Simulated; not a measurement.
The numbers below are computed, except where a source is named.
All-electron atom: Ag+ in [Kr] 4d9 5s1 (not the ground configuration).

Code: a radial shooting solver on a logarithmic mesh with Libxc functionals. Model: scalar-relativistic Kohn-Sham, PBEsol, spin-polarised, spherical densities, finite nucleus; open shells are filled with parallel spins first (spin-orbit coupling, left out, can overturn this in heavy ions); Fermi nuclear charge, rms radius 4.5454 fm.

Energy parts (Ry):
total: -10625.86215
kinetic: 11037.92332
electron-nucleus: -25648.17316
Hartree: 4276.61089
exchange-correlation: -292.22320

Orbitals (lengths in bohr, moments of r in powers of bohr; r(max) is where P^2 peaks):
| orbital | occ. | eigenvalue (Ry) | r(max) |
|---|---|---|---|
| 1s up | 1 | -1861.567 | 0.02017 |
| 1s down | 1 | -1861.564 | 0.02017 |
| 2s up | 1 | -274.9320 | 0.1140 |
| 2s down | 1 | -274.9180 | 0.1140 |
| 2p up | 3 | -246.7576 | 0.09116 |
| 2p down | 3 | -246.7464 | 0.09115 |
| 3s up | 1 | -51.16334 | 0.3328 |
| 3s down | 1 | -51.15406 | 0.3328 |
| 3p up | 3 | -41.91080 | 0.3259 |
| 3p down | 3 | -41.90056 | 0.3259 |
| 3d up | 5 | -27.30777 | 0.2737 |
| 3d down | 5 | -27.29378 | 0.2737 |
| 4s up | 1 | -7.93882 | 0.8216 |
| 4s down | 1 | -7.88381 | 0.8213 |
| 4p up | 3 | -5.25076 | 0.8753 |
| 4p down | 3 | -5.19269 | 0.8748 |
| 4d up | 5 | -1.44501 | 1.027 |
| 4d down | 4 | -1.37425 | 1.025 |
| 5s up | 1 | -0.97991 | 2.290 |
| 5s down | 0 | -0.88343 | 2.291 |

The highest occupied level is 5s up at -13.332 eV. Summed over all electrons, <r^2> = 39.01 bohr^2, which gives a Langevin (diamagnetic) susceptibility term of -30.9 x 10^-6 cm^3/mol. The density falls to 0.001 e/bohr^3 at r = 3.90 bohr. Spin moment in Bohr magnetons: 2.

Timing: the calculation behind this took 0.26 s (wall time) on one thread (processor not recorded).
